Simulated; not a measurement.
Polarisabilities and homonuclear dispersion coefficients (atomic units). Code: a radial shooting solver on a logarithmic mesh with Libxc functionals. Model: scalar-relativistic Kohn-Sham, exchange-only LDA, spin-polarised, spherical densities, finite nucleus; open shells are filled with parallel spins first (spin-orbit coupling, left out, can overturn this in heavy ions); Fermi nuclear charge, rms radius of each element as measured or else 0.836 A^(1/3) + 0.57 fm. Response by self-consistent Sternheimer equations with the Hartree and adiabatic exchange-only LDA kernel, the relativistic mass of each level held fixed and spin-orbit coupling left out. For heavy and open-shell atoms this level of theory can miss by tens of per cent. "Uncoupled" leaves out the induced potential. Quadrupole and octupole values are given only where no p, d or f shell is open.

species	configuration	alpha1 (bohr^3)	alpha1, uncoupled	alpha2 (bohr^5)	alpha3 (bohr^7)	C6	C8	recommended alpha1
Sb	[Kr] 4d10 5s2 5p3	52.36	79.37	-	-	587.4	-	43 +/- 2
Am+	[Rn] 5f7 7s1	60.78	116.3	-	-	-	-	-
Pm+	[Xe] 4f5 6s1	85.50	146.1	-	-	784.9	-	-
Zn	[Ar] 3d10 4s2	39.14	70.61	357.3	6209	285.9	14330	38.67 +/- 0.3
Bi+	[Hg] 6p2	29.15	45.66	-	-	271.6	-	-

Recommended values: Schwerdtfeger and Nagle, table of static dipole polarisabilities (2023 update), measured or computed.

Cost: 5 timed runs behind this took 1.4 to 4.1 s of wall time each (median 2.9 s), on one thread (processor not recorded).
